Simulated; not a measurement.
A nudged elastic band was laid between two geometries of CH₆FNSi (10 atoms, charge 0, multiplicity 1).

These are results of RKS BHLYP-D4/def2-SVP, not measurements.

```yaml
movable_images: 5
climbing_image: yes
spring: 5.0 eV/Å²
optimiser: quadratic models (default)
start_path: through a guess of the saddle point
force_threshold: 0.05 eV/Å
iteration_limit: 60
end_points: relaxed
```

Initial state:

```xyz
10
Properties=species:S:1:pos:R:3
C -0.856 0.859 -0.709
N -0.506 -0.083 0.329
Si 1.034 -0.737 0.618
F 1.445 -1.922 -0.409
H -1.324 0.386 -1.581
H -1.539 1.630 -0.337
H 0.044 1.371 -1.062
H -1.300 -0.527 0.760
H 1.034 -1.341 1.963
H 2.051 0.314 0.431
```

Final state:

```xyz
10
Properties=species:S:1:pos:R:3
C -0.979 0.602 -0.808
N -0.369 0.205 0.439
Si 1.036 -0.734 0.620
F 2.409 0.088 0.363
H -2.070 0.523 -0.762
H -0.727 1.627 -1.104
H -0.643 -0.060 -1.611
H -0.702 0.718 1.239
H 1.030 -1.811 -0.386
H 1.097 -1.209 2.013
```

Task: Which bonds break or form, and what moves?

Result: No bond is made or broken. The dihedral H8–N2–Si3–F4 goes from 87 to -87°. The two ends are copies of one structure, up to a mirror image or an exchange of like atoms.

Task: What energy profile does the band end with?

Result: The run converged. The highest image is number 3 of 0 to 6, 0.176 eV above the ends, which have the same energy within 2 meV. A vibrational analysis at the climbing image gives one clearly imaginary mode, 152i cm⁻¹: a first-order saddle point.

```json
{"image": "0", "path coordinate (Å)": "0.00", "energy (eV)": "0.000", "dihedral H8–N2–Si3–F4 (°)": "87"}
{"image": "1", "path coordinate (Å)": "0.99", "energy (eV)": "0.037", "dihedral H8–N2–Si3–F4 (°)": "111"}
{"image": "2", "path coordinate (Å)": "1.99", "energy (eV)": "0.109", "dihedral H8–N2–Si3–F4 (°)": "147"}
{"image": "3", "path coordinate (Å)": "2.98", "energy (eV)": "0.176", "dihedral H8–N2–Si3–F4 (°)": "179"}
{"image": "4", "path coordinate (Å)": "3.99", "energy (eV)": "0.109", "dihedral H8–N2–Si3–F4 (°)": "-148"}
{"image": "5", "path coordinate (Å)": "5.00", "energy (eV)": "0.037", "dihedral H8–N2–Si3–F4 (°)": "-112"}
{"image": "6", "path coordinate (Å)": "6.00", "energy (eV)": "0.000", "dihedral H8–N2–Si3–F4 (°)": "-87"}
```

Task: What is the geometry of the highest image?

Result: 
```xyz
10
Properties=species:S:1:pos:R:3:forces:R:3
C -0.952 0.659 -0.785 0.00 0.01 0.03
N -0.401 0.155 0.453 -0.01 0.00 -0.01
Si 1.063 -0.699 0.645 -0.01 0.00 -0.02
F 1.686 -0.822 -0.842 0.01 0.00 0.01
H -1.927 0.214 -1.015 0.00 0.00 -0.01
H -1.076 1.749 -0.767 0.00 0.00 -0.01
H -0.279 0.419 -1.609 0.00 0.00 0.00
H -0.969 0.341 1.263 0.00 0.00 0.00
H 0.883 -2.071 1.171 0.02 0.01 0.00
H 2.054 0.003 1.490 0.01 -0.01 0.00
```

Task: What are the harmonic wavenumbers there?

Result: 152i, 122, 206, 356, 438, 704, 738, 774, 890, 998, 1062, 1139, 1187, 1200, 1464, 1510, 1531, 1558, 2280, 2298, 3092, 3152, 3229, 3719 cm⁻¹.

The band took 11 iterations and about 4 core-minutes.

Time of the run: 4.1 min on 1 thread of Intel(R) Xeon(R) Platinum 8488C (Sapphire Rapids), on a shared host, peak memory 0.19 GiB.
